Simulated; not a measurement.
Reactions of GeH6Sn (`[GeH3][SnH3]`).

Computed with an electronic-structure code on PBE0-D4/def2-TZVP structures; ΔE is electronic, products minus reactants. CCSD(T)/CBS adds triple-zeta CCSD(T) − MP2 to the extrapolated MP2 energy (def2 sets, frozen cores). This one scheme is used for every species, atoms too. Functionals use def2-TZVPP. Open shells (•) are unrestricted, without spin–orbit coupling. Spin–orbit coupling would lower the free atoms: a little for Cl. def2 core potentials past Kr. Bonds to Br, Ge, Se, Sn are less sure, by a few kJ/mol each and by 10 to 20 or more in all where they break to atoms, as the def2 sets lack core-valence functions. Scalar relativity is left out up to krypton. One conformer a species, not always the lowest.

```json
{"reaction": "`[GeH3][SnH3]` + propene → `C=C[CH2][SnH3]` + GeH₄", "ωB97X-V (kcal/mol)": "15.3", "CCSD(T)/CBS(def2) (kcal/mol)": "15.1"}
{"reaction": "`[GeH3][SnH3]` + Cl• → `[GeH3][SnH2]`• + HCl", "ωB97X-V (kcal/mol)": "-26.7", "CCSD(T)/CBS(def2) (kcal/mol)": "-27.8"}
{"reaction": "`[GeH3][SnH3]` + `C=CBr` → `C=[C]([GeH3])Br` + `[SnH4]`", "ωB97X-V (kcal/mol)": "12.8", "CCSD(T)/CBS(def2) (kcal/mol)": "13.6"}
{"reaction": "`[GeH3][SnH3]` + `FB(Cl)[SeH]` → `[SeH][SnH3]` + `F[B](Cl)[GeH3]`", "ωB97X-V (kcal/mol)": "8.4", "CCSD(T)/CBS(def2) (kcal/mol)": "8.5"}
{"reaction": "`[GeH3][SnH3]` + `OBO` → `OB[O][SnH3]` + GeH₄", "ωB97X-V (kcal/mol)": "3.1", "CCSD(T)/CBS(def2) (kcal/mol)": "3.8"}
{"reaction": "`[GeH3][SnH3]` → H• + `[GeH3][SnH2]`•", "ωB97X-V (kcal/mol)": "79.3", "CCSD(T)/CBS(def2) (kcal/mol)": "79.9"}
{"reaction": "`[GeH3][SnH3]` + `C#CN` → `C#C[NH][SnH3]` + GeH₄", "ωB97X-V (kcal/mol)": "9.1", "CCSD(T)/CBS(def2) (kcal/mol)": "9.6"}
{"reaction": "`[GeH3][SnH3]` + `C[SiH2]NCF` → `FC[NH][SnH3]` + `C[SiH2][GeH3]`", "ωB97X-V (kcal/mol)": "19.5", "CCSD(T)/CBS(def2) (kcal/mol)": "19.7"}
{"reaction": "`[GeH3][SnH3]` + H₂Se → `[GeH3][SeH]` + `[SnH4]`", "ωB97X-V (kcal/mol)": "-2.8", "CCSD(T)/CBS(def2) (kcal/mol)": "-1.0"}
{"reaction": "`[GeH3][SnH3]` + `OCS` → `OC[S][GeH3]` + `[SnH4]`", "ωB97X-V (kcal/mol)": "-1.2", "CCSD(T)/CBS(def2) (kcal/mol)": "0.3"}
```

Largest T1 diagnostic: 0.014, for `OB[O][SnH3]`.

Wall times of runs on species here (2 to 13 atoms): PBE0-D4/def2-TZVPP single point (23 runs), 0.2 to 5 s each on 2 to 4 threads; wB97X-V/def2-TZVPP single point (23 runs), 0.6 to 14 s each on 2 to 4 threads; PBE0-D4/def2-TZVP relaxation (23 runs), 0.65 to 68 s each on 2 to 4 threads; CCSD(T)/def2-TZVPP single point (23 runs), 0.25 s to 4.9 min each on 2 to 4 threads, plus one NVIDIA H100 GPU for 2 of the runs; PBE0-D4/def2-TZVP vibrational analysis (17 runs), 1.5 s to 13 min each on 2 to 4 threads. They ran on various AMD EPYC, Arm Neoverse and Intel Xeon processors (where recorded). Some hosts and some GPUs were shared, and the program was a development build.
